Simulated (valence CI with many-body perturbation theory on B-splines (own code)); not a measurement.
**Lr⁴⁰⁺: key properties**

Computed by relativistic CI+MBPT: three valence electrons over a frozen Dirac-Fock core [Kr] 4d10 4f14, a basis of 11 s, 11 p, 9 d, 7 f, 5 g, 2 h, 1 i functions for each j, with the one-electron correlation potential Σ1, the two-electron term Σ2, the three-electron term Σ3, Breit, model QED; selected CI, second order for the rest (own B-spline code, finite nucleus).

No measured spectrum was set against this ion. As an estimate, large intervals hold to a few tenths of a per cent, small ones and those within an open d or f shell to about a per cent. The list stops below the first excitations out of the core.

Levels are named by their leading jj configuration (3d3/2^4 stands for four electrons in 3d with j = 3/2), which in mixed levels can hold well under half, so a name can repeat and another be missing.

Rates and lifetimes use the calculated energies. Strong lines usually hold to 10 to 20 %, long lifetimes can be off by a factor of two.

(1) What is the ground level?

(2) Where does the other parity begin?

(3) Name the longest-lived excited levels whose lifetime is computed, and their main decay.

(4) How well does LS coupling describe the low levels?

(5) Among levels below 2348800 cm⁻¹, which E1 lines absorb most strongly from the ground level?

(6) What is the ionisation energy?

Results:

(1) (5s^2 5p1/2) J=1/2, composition 100 % 5s2 5p 2P°, g = 0.660.

(2) At (5s 5p1/2^2) J=1/2, 740220 cm⁻¹.

(3) (5s^2 5p3/2) J=3/2 at 1247200 cm⁻¹ lives 19.0 ns, mostly by E1 to (5s 5p1/2^2) J=1/2.

(4) Among the lowest 7 levels the leading LS term, summed over configurations, holds 76 % on average. For single configurations the figures are 76 % in LS and 99 % in jj coupling. Terms mix most in the J = 1/2 level at 740220 cm⁻¹, where the leading one holds 51 %.

(5) to (5s 5p1/2 5p3/2) J=3/2 at 4.944 nm, f = 0.838; to (5s 5p1/2 5p3/2) J=1/2 at 4.930 nm, f = 0.642; to (5s 5p1/2^2) J=1/2 at 13.51 nm, f = 0.128.

(6) 1637.7 eV; NIST lists 1620 ± 80 eV (theoretical).

Timing: the run behind this took 94 s of wall time on one thread of Arm Neoverse V1. The host was shared, so the time is rough.
